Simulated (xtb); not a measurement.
Cl₄Fe (SMILES [Cl][Fe-]([Cl])([Cl])[Cl]), charge -1, sextet, geometry from GFN2-xTB (such geometries of metal compounds can be far from the true shape), atoms displaced at random by about 0.06 Å a coordinate; GFN2-xTB (xtb).

Starting point, a job that works:

xtb was given this input:
```
$ xtb mol.xyz --gfn 2 --chrg -1 --uhf 5 --opt --json

# file mol.xyz
5

Fe    -0.05695006    -0.06722876     0.04154011
Cl     1.68712663    -0.56711988    -1.16712164
Cl     0.74605247     0.37045998     2.10289817
Cl    -0.86707000     1.78816259    -0.91931134
Cl    -1.39051576    -1.66467890     0.16297050
```

It converges to -21.73858 Eh.

Edit:
```diff
-$ xtb mol.xyz --gfn 2 --chrg -1 --uhf 5 --opt --json
+$ xtb mol.xyz --gfn 3 --chrg -1 --uhf 5 --opt --json
```

**Question.** What does the program do after this edit?

**Answer.** --gfn 3 names no method. The program accepts it and gives the same energy as the correct input, -21.73858 Eh, so here the slip does no harm.

Edit:
```diff
-$ xtb mol.xyz --gfn 2 --chrg -1 --uhf 5 --opt --json
+$ xtb mol.xyz --gfn 2 --chrg -1 --uhf 5 --opt --solvent --json
```

**Question.** What happens when this is run?

**Answer.** An option is misspelt. The program ignores the option; the run is otherwise unchanged.

Edit:
```diff
-$ xtb mol.xyz --gfn 2 --chrg -1 --uhf 5 --opt --json
+$ xtb mol.xyz --gfn 2 --chrg -1 --uhf 5 --opt --alpb thhf --json
```

**Question.** What does the program do after this edit?

**Answer.** The solvent name is misspelt. The program stops before any SCF cycle: `-1- solv_model_loadInternalParam: solvent: 'thhf' is not parametrized`.
